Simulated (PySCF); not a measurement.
C4H10N, charge -1, singlet, geometry from GFN2-xTB (a state made from the parent by changing its charge), with bond 11-4 at 2.0 times its length. Base run: HF/6-31G (PySCF).

Here is a job for PySCF.
```python
from pyscf import gto, scf

mol = gto.M(
    atom='''
C     2.38640639   -0.13471691    0.00425590
C     0.93753420    0.30457662   -0.23883528
N     0.05270597   -0.44897931    0.54252928
C    -1.22149889    0.10490188    0.60282060
C    -2.13415591   -0.01928942   -0.68197282
H     2.63628422   -0.00592375    1.05558398
H     2.48859885   -1.18954368   -0.24149367
H     3.08727898    0.44392900   -0.60444751
H     0.87862956    1.43026430   -0.03344970
H     0.77814921    0.24300687   -1.37533276
H    -1.23853839    2.35462376    1.06750792
H    -1.78239729   -0.38727191    1.41942070
H    -2.22847580   -1.06778066   -0.95995981
H    -1.67663251    0.51849123   -1.51006346
H    -3.13007312    0.39508784   -0.50073750
''',
    basis='6-31g',
    charge=-1,
    verbose=4,
)

mf = scf.RHF(mol)
mf.kernel()
```

The base run was repeated with changes; each row names its change, and settings that it needs were set with it.

```tsv
change	ΔE vs base (mEh)	SCF cycles
base	0.000	11
conv_tol = 1e-4	0.005	5
solver = newton; init_guess = 1e	0.000	-
init_guess = atom	0.000	12
diis = off (with mf.max_cycle = 100)	0.000	48
diis_space = 4	0.000	12
DIIS = EDIIS	0.000	42
damp = 0.5; diis_start_cycle = 5	0.000	13
conv_tol = 1e-12	0.000	16
diis = off; damp = 0.3 (with mf.diis_start_cycle = 200; with mf.max_cycle = 150)	0.000	20
level_shift = 1.0 (with mf.max_cycle = 100)	0.000	26
diis = off; damp = 0.6 (with mf.diis_start_cycle = 200; with mf.max_cycle = 150)	0.000	36
diis_space = 2	0.000	15
```
